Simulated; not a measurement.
Ra LXI, 28 electrons, occupied as [Ar] 3d10.

All-electron calculation, Dirac Kohn-Sham, PBE, spin-unpolarised, spherical densities, finite nucleus; Fermi nuclear charge, rms radius 5.7211 fm. Program: a radial shooting solver on a logarithmic mesh with Libxc functionals.

Energy parts (hartree):
| part | energy |
|---|---|
| total | -21973.6758 |
| kinetic | 26742.1801 |
| electron-nucleus | -51871.8798 |
| Hartree | 3457.1465 |
| exchange-correlation | -301.1226 |

Orbitals (lengths in bohr, moments of r in powers of bohr; r(90%) holds 90 % of the orbital's charge):
\begin{tabular}{lrrrrr}
orbital & occ. & eigenvalue (hartree) & r(90%) & <1/r> & <r^2> \\ \hline
1s1/2 & 2 & -3954.819 & 0.0269 & 113.4 & 0.0002963 \\
2s1/2 & 2 & -834.1815 & 0.0951 & 28.50 & 0.004375 \\
2p1/2 & 2 & -809.4708 & 0.0826 & 28.46 & 0.003036 \\
2p3/2 & 4 & -695.7497 & 0.0953 & 21.71 & 0.004193 \\
3s1/2 & 2 & -299.3995 & 0.226 & 10.65 & 0.02722 \\
3p1/2 & 2 & -288.4584 & 0.218 & 10.56 & 0.02443 \\
3p3/2 & 4 & -261.2643 & 0.239 & 8.788 & 0.02991 \\
3d3/2 & 4 & -244.1497 & 0.214 & 8.663 & 0.02231 \\
3d5/2 & 6 & -238.3900 & 0.220 & 8.290 & 0.02376 \\
\end{tabular}

The highest occupied level is 3d5/2 at -6486.9 eV. For comparison, the ionisation energy in NIST's Atomic Spectra Database is 6565 eV (theoretical). In exact Kohn-Sham theory the highest level is minus the ionisation energy, but local and semilocal functionals leave it too shallow, through self-interaction and a potential that decays too fast; potentials with the right tail come closer. The density falls to 0.001 e/bohr^3 at r = 0.54 bohr.

Cost: the calculation behind this needed 0.1 s of wall time on one thread (processor not recorded).
